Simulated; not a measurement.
Results of a calculation; reference values are marked as such.
Kinetic energies: the exact non-interacting value of the Kohn-Sham orbitals and orbital-free approximations, as 100 (|E| - |E exact|)/|E exact|, negative where the magnitude is too small. Species: Rn [Rn]; Bh [Rn] 5f14 6d5 7s2; Po4+ [Hg]; I2+ [Kr] 4d10 5s2 5p3; Xe3+ [Kr] 4d10 5s2 5p3. Code: a radial shooting solver on a logarithmic mesh with Libxc functionals. Model: non-relativistic Kohn-Sham, PBE, spin-polarised, spherical densities, point nucleus. Every spin shell is full or empty, so the densities are truly spherical. Functionals are evaluated on that one density, not self-consistently.

| functional | Rn | Bh | Po4+ | I2+ | Xe3+ |
|---|---|---|---|---|---|
| exact (hartree) | 21865.8 | 36733.1 | 20672.5 | 6916.48 | 7229.39 |
| Thomas-Fermi | -4.49 | -4.19 | -4.53 | -5.21 | -5.19 |
| von Weizsacker | -65.46 | -67.91 | -65.17 | -59.22 | -59.45 |
| TF + vW | +30.05 | +27.90 | +30.30 | +35.57 | +35.36 |
| Perdew 92 | -0.65 | -0.62 | -0.66 | -0.67 | -0.68 |
| Thakkar | -0.78 | -0.85 | -0.78 | -0.60 | -0.61 |
| Pearson | -0.80 | -0.75 | -0.81 | -0.91 | -0.91 |
| LKT | +15.49 | +14.28 | +15.64 | +18.76 | +18.63 |
| DePristo-Kress | -0.18 | -0.19 | -0.19 | -0.11 | -0.12 |

Cost: 5 timed runs behind this took 0.32 to 0.52 s of wall time each (median 0.41 s), on one thread (processor not recorded).
